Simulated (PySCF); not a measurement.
Ligand exchange on a metal centre used in film growth or etching (Mo NH2-CH3). Isolated molecules, 0 K electronic values unless said otherwise. One relaxed conformer stands for each flexible species; it need not be the lowest.

Level of theory: PBE-D3(BJ)/def2-TZVP // BP86-D3(BJ)/def2-SVP run with PySCF. 

```csv
species,HOMO–LUMO gap (eV),mean distance from the central atom to its bonded neighbours (Å)
0 of 6 NH2 replaced by CH3 ([Mo(NH2)6]),2.46,2.002
1 of 6 NH2 replaced by CH3,2.48,2.034
2 of 6 NH2 replaced by CH3,2.38,2.060
3 of 6 NH2 replaced by CH3 ([Mo(NH2)3(CH3)3]),2.28,2.089
4 of 6 NH2 replaced by CH3 ([Mo(NH2)2(CH3)4]),2.15,2.113
6 of 6 NH2 replaced by CH3 ([Mo(CH3)6]),2.81,2.159
```
